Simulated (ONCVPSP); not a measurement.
## Before and after: ONCV potential for francium (Fr)

| Item | Value |
| --- | --- |
| Element | Fr |
| Generator | ONCVPSP 4.0.1 |
| Type | optimised norm-conserving Vanderbilt (ONCV) |
| Functional | PBE |
| Relativity | scalar-relativistic |
| Frozen core | [Xe] 4f14 5d10 |
| Valence charge | 9 |
| Reference configuration | 6s2 6p6 7s0.5 (charge +0.5) |
| Partial waves | 6s+7s: rc 2.70 bohr, ncon 4, nbas 8, qcut 5.8 1/bohr, 2 projectors; 6p: rc 2.95 bohr, ncon 4, nbas 8, qcut 4.4 1/bohr, 1 projector; d scattering state at 0.06 Ha: rc 2.35 bohr, ncon 4, nbas 8, qcut 4.5 1/bohr, 1 projector |
| Local potential | polynomial inside 2.25 bohr (lpopt 5, dvloc0 2 Ha) |
| Core correction | polynomial model core, fcfact 0.35 |

All-electron outer shells of the reference configuration (PBE, scalar-relativistic, ld1.x):

| shell | level (eV) | outermost node (bohr) | outermost maximum (bohr) |
| --- | --- | --- | --- |
| 6s | -30.94 | 0.88 | 1.58 |
| 6p | -14.66 | 1.01 | 1.93 |
| 7s | -4.01 | 2.11 | 4.36 |

Change: local potential polynomial inside 2.25 bohr (lpopt 5, dvloc0 4.5 Ha).

Cutoffs: the cutoffs (Ha) at which the residual kinetic energy of the hardest occupied pseudo-wave falls to 1 and 0.1 mHa per electron; they do not see the model core or the augmentation charge, which bear on the density cutoff. Errors are all-electron minus pseudo energies relative to the spin-unpolarised reference configuration.

Question: Predict the effect on cutoff, ghosts and configuration errors.

Answer: The potential gets neither clearly harder nor softer (9.0 Ha and 11 Ha → 9.0 Ha and 11 Ha); a bound ghost appears in d, s, which as a rule spoils a file; of the 4 tests that both files solve, the error grows in 2 and shrinks in 0 by more than 15 % and 0.3 meV (median size 0.2 → 2.8 meV); the range in which the p phases agree narrows (upper end 2.5 → 0.5). In the separable form a ghost depends on how the local part lies against the semilocal potential of the channel, so the choice of the local part can create or remove one.

| quantity | base | changed |
| --- | --- | --- |
| cutoff, loose | 9.0 Ha | 9.0 Ha |
| cutoff, tight | 11 Ha | 11 Ha |
| bound ghosts | none | s, d |
| GHOST(+) flags under 300 eV | s at 242.6 eV | none |
| error for 6s2 6p6 7s1, meV [ΔE -1.53 eV] | +0.1 | +0.1 |
| error for 6s2 6p6 7s0, meV [ΔE 2.50 eV] | -0.2 | -0.2 |
| error for 6s2 6p6 7s0 7p1, meV [ΔE 0.07 eV] | -2.4 | +5.5 |
| error for 6s2 6p6 6d1 7s0, meV [ΔE 0.39 eV] | -0.3 | -6.0 |
| s: phases at 2.75 bohr within 0.05 rad from the reference energy up to (Ha; the scan ends near 5) | 4.3 | 4.7 |
| p: phases at 3.00 bohr within 0.05 rad from the reference energy up to (Ha; the scan ends near 5) | 2.5 | 0.5 |
| d: phases at 2.38 bohr within 0.05 rad from the reference energy up to (Ha; the scan ends near 5) | 1.5 | 1.0 |
| rms error of d²Exc/dni dnj with the model core, mHa | 0.45 | 0.45 |

 A true bound ghost makes a file unfit for plane-wave use even where its test errors are small: the radial tests pick states by their node count and pass the ghost by.

Cost: two timed runs behind this needed 6.5 s of wall time each, on one thread (processor not recorded).
